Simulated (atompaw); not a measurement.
# How hard is this Zn PAW (atompaw) potential?

atompaw 4.2.0.5 input, output lines left out:

```
Zn 30
GGA-PBE scalarrelativistic loggrid 1500 logderivrange -3 5 201
4 4 3 0 0 0
4 0 1
4 1 0
0 0 0
c
c
c
v
c
c
v
v
3
2.20 2.15 1.95 1.90
y
-0.25
n
y
0.6
n
y
2
n
y
0.5
y
2.9
n
custom rrkj vanderbiltortho besselshape
bessel
1.55
1.55
2.15
2.15
1.60
1.60
2.20
2.20
```

The pseudo-atom Hamiltonian at the reference potential is diagonalised in spherical Bessel functions j_l(qr) that vanish at 20 bohr, with q² up to the cutoff. All-electron valence levels (Ry): 4s -1.0288, 4p -0.5716, 3d -1.4524.

How do the lowest levels (Ry) of each channel move with the cutoff, and are there ghosts?

```csv
cutoff (Ry),s #1,p #1,d #1,f #1,Σ f·Δε (mRy)
8,-0.9889,-0.5716,-0.1770,-0.0498,12793.4
12,-1.0219,-0.5716,-0.7231,-0.0498,7299.4
21,-1.0285,-0.5716,-1.1617,-0.0498,2906.8
30,-1.0287,-0.5716,-1.3965,-0.0498,559.1
40,-1.0288,-0.5716,-1.4514,-0.0498,9.8
50,-1.0288,-0.5716,-1.4518,-0.0498,6.1
70,-1.0288,-0.5716,-1.4523,-0.0498,0.7
90,-1.0288,-0.5716,-1.4523,-0.0498,0.4
400,-1.0288,-0.5716,-1.4524,-0.0498,0.0
```

Result: no extra level below or beside the all-electron valence levels (s, p, d, f tested); 10 mRy is reached at 40 Ry and 1 mRy at 70 Ry.

Timing: the atompaw run behind this took 2.8 s of wall time on one thread (processor not recorded).
